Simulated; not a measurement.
`[SiH3][O][Al]([Cl])[Br]` + `C[Si](C)(O)O` → `[CH3][Al]([Cl])[O][SiH3]` + `C[Si](O)(O)Br`  (redistribution)

Gas-phase electronic energies from the program, PBE0-D4/def2-TZVP geometries. CBS: MP2 limit from def2 TZ/QZ plus the TZ coupled-cluster correction, frozen cores. DFT in def2-TZVPP. HSE06 is defined as in plane-wave codes. For Br outer-core shells are correlated without core-valence functions, which leaves a few kJ/mol of doubt a bond. Scalar relativity is left out up to krypton. Each species was taken in one conformer, which may not be the lowest.

```csv
level,ΔE (kJ/mol)
HSE06-D4,32.9
r2SCAN,34.3
```

Problem. What does CCSD(T)/CBS give? (Estimate.)

Solution. The calculation gave: +38.2 kJ/mol. The listed levels differ from it by -5.3, -3.9 kJ/mol.

Largest T1 diagnostic among the species: 0.010.

From BLYP to BHLYP (50 % exact exchange), in def2-TZVPP and without D4, ΔE moves by +9.1 kJ/mol. Leaving LDA and LC-ωPBE aside and taking each functional with its dispersion term where it has one, the values, not all of them listed here, spread over 10.8 kJ/mol, from PBE-D4 to BHLYP-D4. In def2-TZVPP, CCSD(T) changes the Hartree–Fock value by −7.1 kJ/mol (the triples alone add −1.7 kJ/mol) and MP2 changes it by −8.7 kJ/mol.

CCSD(T)/CBS has its own doubt, a few kJ/mol and more with outer-core shells, so smaller differences from it don't rank the levels.

Wall-clock times of runs on species here (8 to 13 atoms): PBE-D4/def2-TZVPP single point (4 runs), 1 to 5 s each on 2 to 4 threads; PBE0-D4/def2-TZVP vibrational analysis (4 runs), 59 s to 3.7 min each on 2 to 4 threads, plus one NVIDIA H100 GPU for one of the runs. They ran on various AMD EPYC and Arm Neoverse processors (where recorded). Some hosts and some GPUs were shared, and the program was a development build.
